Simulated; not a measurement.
Reactions of CH$_{4}$BrFSi, SMILES `FC[SiH2]Br`.

Program: an electronic-structure code. Geometries: PBE0-D4/def2-TZVP. ΔE: electronic, gas phase. CCSD(T)/CBS adds triple-zeta CCSD(T) − MP2 to the extrapolated MP2 energy (def2 sets, frozen cores). This one scheme is used for every species. Functionals use def2-TZVPP. For Br, Ga, Ge, Se outer-core shells are correlated without core-valence functions, which leaves a few kJ/mol of doubt a bond. Scalar relativity is left out up to krypton. Each species was taken in one conformer, which may not be the lowest.

| reaction | CCSD(T)/CBS(def2) (eV) |
| --- | --- |
| `FC[SiH2]Br` + `C=C(O)S` → `C=C(O)SCF` + `[SiH3]Br` | 0.13 |
| `FC[SiH2]Br` + CH₃OH → `CO[SiH2]CF` + HBr | 0.04 |
| `FC[SiH2]Br` + NH₃ → `N[SiH2]CF` + HBr | 0.52 |
| `FC[SiH2]Br` + `FC[CH](F)[GeH3]` → `FC[SiH2]CF` + `F[CH]([GeH3])Br` | 1.53 |
| `FC[SiH2]Br` + `C#CO` → `C#CO[SiH2]Br` + `CF` | ? |
| `FC[SiH2]Br` + HBr → `BrC[SiH2]Br` + H–F | -0.65 |
| `FC[SiH2]Br` + `BOCCO` → `BO[SiH2]Br` + `OCCCF` | -1.70 |
| `FC[SiH2]Br` + `[CH3][GaH][NH2]` → `[CH3][GaH][NH]CF` + `[SiH3]Br` | 0.15 |
| `FC[SiH2]Br` + H₂Se → `[SeH][SiH2]Br` + `CF` | ? |
| `FC[SiH2]Br` + H₂ → `FC[SiH3]` + HBr | ? |

(1) Fill in the missing values. (An estimate is asked.)

Largest T1 diagnostic: 0.013, for `C#CO`.

## Answers

(1) Computed: `FC[SiH2]Br` + `C#CO` → `C#CO[SiH2]Br` + `CF`: -1.15 eV; `FC[SiH2]Br` + H₂Se → `[SeH][SiH2]Br` + `CF`: -0.85 eV; `FC[SiH2]Br` + H₂ → `FC[SiH3]` + HBr: +0.82 eV.

Wall times of runs on species here (2 to 12 atoms): PBE0-D4/def2-TZVPP single point (26 runs), 0.05 to 4 s each; CCSD(T)/def2-TZVPP single point (26 runs), 0.1 s to 6.5 min each. They ran on 2 to 4 threads of various AMD EPYC, Arm Neoverse and Intel Xeon processors (where recorded). Some hosts were shared, so the times are rough. The program was a development build.
